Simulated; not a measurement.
Results of a calculation; reference values are marked as such.
Question: Coherent X-ray form factor from a spherical all-electron density. Level of theory: Dirac Kohn-Sham, BLYP, spin-unpolarised, spherical densities, point nucleus (a radial shooting solver on a logarithmic mesh with Libxc functionals).

| sin(theta)/lambda (1/angstrom) | f0 (electrons) |
|---|---|
| 0.05 | 103.706 |
| 0.1 | 100.294 |
| 0.15 | 95.735 |
| 0.2 | 90.818 |
| 0.25 | 85.930 |
| 0.3 | 81.210 |
| 0.4 | 72.477 |
| 0.5 | 64.894 |
| 0.6 | 58.520 |
| 0.8 | 48.809 |
| 1 | 41.895 |
| 1.25 | 35.532 |
| 1.5 | 30.534 |
| 2 | 22.700 |

The species is in the configuration that NIST lists as its ground one. Which atom or ion scatters so?

Answer: The seaborgium ion Sg+, [Rn] 5f14 6d3 7s2. Extrapolating in s^2 from the first two rows gives f0(0) = 104.8, near the electron count 105; among species with that count, the fall with angle is slower the higher Z, and the table is that of Z = 106; from so few rows the species is fixed only to a neighbour or two.

The run behind this needed 0.19 s of wall time on one thread (processor not recorded).
